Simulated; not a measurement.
A set of 12 reactions (ligand exchange), with CCSD(T)/CBS values in kJ/mol:

| reaction | ΔE |
| --- | --- |
| `CO[SiH](F)[O][GeH3]` + CH₃OH → `CO[SiH](F)OC` + `[OH][GeH3]` | 20.8 |
| `C/C=N\[SiH2]Cl` + `O[SiH](F)S` → `O[SiH](F)S[SiH2]Cl` + `CC=N` | -20.2 |
| `B/C=C(/C)F` + `N[AsH2]` → `B[AsH]N` + `C=C(C)F` | 14.3 |
| `CO[SiH](F)O[SiH3]` + `S[SiH2]Cl` → `CO[SiH](F)S[SiH2]Cl` + `O[SiH3]` | 68.1 |
| `[BH2][GaH][SiH2]C` + `BN[SiH](C)C` → `BN([SiH2]C)[SiH](C)C` + `[BH2][GaH2]` | -31.5 |
| `CC[CH](O)[AlH2]` + `N=C=CO` → `N=C=C[O][AlH2]` + `CCCO` | -175.1 |
| `FB[SeH]` + CH₃OH → `COBF` + H₂Se | -81.0 |
| `[F][Mg][Br]` + CH₃OH → `C[O][Mg][F]` + HBr | 88.5 |
| `CO[SiH](F)[O][GeH3]` + `C[SeH]` → `C[Se][GeH3]` + `CO[SiH](O)F` | -17.7 |
| `C#C[SiH2][AlH][SiH3]` + HBr → `[SiH3][AlH][Br]` + `C#C[SiH3]` | -152.7 |
| `OC/C(O)=N\[SiH3]` + `O[SiH2]F` → `F[SiH2]O[SiH3]` + `N=C(O)CO` | -54.8 |
| `CCCO[SiH3]` + `NB(F)F` → `FB(F)N[SiH3]` + `CCCO` | 44.7 |

Program: an electronic-structure code. Geometries: PBE0-D4/def2-TZVP. ΔE: electronic, gas phase. CCSD(T)/CBS is the MP2 limit (def2-TZVPP, def2-QZVPP) plus CCSD(T) − MP2 in def2-TZVPP, frozen cores. This one scheme is used for every species. Double bonds are as drawn, so ΔE can hold a change between cis and trans. DFT in def2-TZVPP. B3LYP here is the variant with VWN-RPA as its local correlation; programs differ in this. For As, Br, Ga, Ge, Mg, Se outer-core shells are correlated without core-valence functions, which leaves a few kJ/mol of doubt a bond. Scalar relativity is left out up to krypton. One conformer a species, not always the lowest.

(1) Give the mean, mean absolute and largest difference (level minus CCSD(T)/CBS, kJ/mol) for: PBE-D4, B3LYP-D4, PBE, B3LYP, HF/def2-TZVPP, SCS-MP2/def2-TZVPP, CCSD/def2-TZVPP, CCSD(T)/def2-TZVPP, HF/def2-QZVPP, MP2/def2-QZVPP, SCS-MP2/def2-QZVPP, HF/CBS(def2), MP2/CBS(def2), CCSD/CBS(def2). (Estimate.)

The largest T1 diagnostic in the set is 0.015, for `N=C=C[O][AlH2]` (customary mark 0.02).

CCSD(T)/CBS is a level of theory with its own doubt, and the functionals carry their triple-zeta basis error, so these figures describe this set and don't rank the functionals.

## Answers

(1) Computed: 
```tsv
level	mean	mean absolute	largest
PBE-D4	5.0	10.5	38.0
B3LYP-D4	1.6	3.5	9.6
PBE	5.2	10.3	30.6
B3LYP	2.0	6.6	15.4
HF/def2-TZVPP	-1.6	18.6	-61.2
SCS-MP2/def2-TZVPP	-0.9	5.2	-13.0
CCSD/def2-TZVPP	0.3	3.9	9.3
CCSD(T)/def2-TZVPP	1.0	2.0	5.8
HF/def2-QZVPP	-1.8	19.5	-60.9
MP2/def2-QZVPP	-1.2	2.8	-8.1
SCS-MP2/def2-QZVPP	-1.6	5.0	-15.7
HF/CBS(def2)	-1.8	19.7	-60.9
MP2/CBS(def2)	-1.6	3.4	-6.9
CCSD/CBS(def2)	-0.7	2.7	-11.6
```

Wall-clock times of runs on species here (2 to 21 atoms): PBE-D4/def2-TZVPP single point (43 runs), 0.4 to 9.5 s each on 2 to 4 threads, plus one NVIDIA H100 GPU for 7 of the runs; B3LYP-D4/def2-TZVPP single point (43 runs), 0.55 to 11 s each on 2 to 4 threads, plus one NVIDIA H100 GPU for 7 of the runs; PBE0-D4/def2-TZVP relaxation (43 runs), 2.2 s to 3.1 min each on 2 to 4 threads, plus one NVIDIA H100 GPU for 7 of the runs; PBE0-D4/def2-TZVP vibrational analysis (33 runs), 3.5 s to 3.4 min each on 2 to 4 threads, plus one NVIDIA H100 GPU for one of the runs. They ran on various AMD EPYC, Arm Neoverse and Intel Xeon processors (where recorded). Some hosts and some GPUs were shared with other jobs. The program was a development build.
